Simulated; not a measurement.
Polarisability of neutral einsteinium, [Rn] 5f11 7s2, at imaginary frequency. Method: scalar-relativistic Kohn-Sham, LDA (Slater exchange, Perdew-Wang correlation), spin-polarised, spherical densities, finite nucleus; open shells are filled with parallel spins first (spin-orbit coupling, left out, can overturn this in heavy ions); Fermi nuclear charge, rms radius 5.85 fm (estimated from 0.836 A^(1/3) + 0.57 fm); computed with a radial shooting solver on a logarithmic mesh with Libxc functionals. Response by self-consistent Sternheimer equations with the Hartree and adiabatic LDA kernel, the relativistic mass of each level held fixed and spin-orbit coupling left out.

w (hartree),alpha1(iw) (bohr^3)
0.00266,113.6
0.0143,112.5
0.0360,107.1
0.0697,92.97
0.118,70.67
0.186,47.67
0.280,30.20
0.413,18.99
0.605,12.22
0.892,7.970
1.35,5.063
2.12,2.957
3.59,1.479
6.94,0.5590
17.5,0.1232

Static values: alpha1 = 113.6 bohr^3 (16.84 angstrom^3; uncoupled 205.5). C6 = 1597, triple-dipole C9 = 127200 atomic units. One-pole (London) frequency 4 C6 / (3 alpha1^2) = 0.165 hartree, against 0.142 for minus the highest occupied eigenvalue. Recommended static value: 118 bohr^3 (Schwerdtfeger and Nagle, 2023 table).

The run behind this took 4.8 s of wall time on one thread (processor not recorded).
